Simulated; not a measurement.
Reaction (alkene loss): `CC(C)(C)[N]=[Ta]([F])([F])[F]` → `[NH]=[Ta]([F])([F])[F]` + isobutene

Program: an electronic-structure code. Geometries: PBE0-D4/def2-TZVP. ΔE: electronic, gas phase. CCSD(T)/CBS is the MP2 limit (def2-TZVPP, def2-QZVPP) plus CCSD(T) − MP2 in def2-TZVPP, frozen cores. This one scheme is used for every species. DFT in def2-TZVPP. Elements past krypton have def2 core potentials. For Ta outer-core shells are correlated without core-valence functions, which leaves a few kJ/mol of doubt a bond. One conformer a species, not always the lowest.

```json
{"level": "BLYP-D4", "ΔE (kJ/mol)": "83.4"}
{"level": "B2PLYP", "ΔE (kJ/mol)": "91.1"}
{"level": "revPBE", "ΔE (kJ/mol)": "65.5"}
{"level": "r2SCANh", "ΔE (kJ/mol)": "101.2"}
{"level": "HF/def2-SVP", "ΔE (kJ/mol)": "83.9"}
{"level": "MP2/def2-TZVPP", "ΔE (kJ/mol)": "128.6"}
{"level": "SCS-MP2/def2-TZVPP", "ΔE (kJ/mol)": "113.9"}
{"level": "MP2/def2-QZVPP", "ΔE (kJ/mol)": "126.9"}
```

**Question.** What does CCSD(T)/CBS give? (Best estimate.)

**Answer.** The program gave: +105.5 kJ/mol. The listed levels differ from it by -22.1, -14.4, -40.0, -4.3, -21.6, 23.1, 8.4, 21.4 kJ/mol.

Largest T1 diagnostic among the species: 0.019.

The D4 term adds +23.6 kJ/mol with B3LYP and +13.5 kJ/mol with PBE0; it sums over pairs of atoms, weighted by their polarisabilities, and B3LYP, whose exchange is more repulsive, gets the larger term. From r2SCAN to r2SCAN0 (25 % exact exchange), in def2-TZVPP and without D4, ΔE moves by +5.9 kJ/mol.

CCSD(T)/CBS has its own doubt, a few kJ/mol and more with outer-core shells, so smaller differences from it don't rank the levels.

B3LYP here is the variant with VWN-RPA as its local correlation; programs differ in this.

Wall times of runs on species here (6 to 18 atoms): BLYP-D4/def2-TZVPP single point (3 runs), 1.6 to 8.5 s each on 4 threads, plus one NVIDIA H100 GPU for one of the runs; PBE0-D4/def2-TZVP vibrational analysis (2 runs), 55 to 95 s each on 4 threads. They ran on AMD EPYC 7R13 or Arm Neoverse V1. The hosts and some GPUs were shared, and the program was a development build.
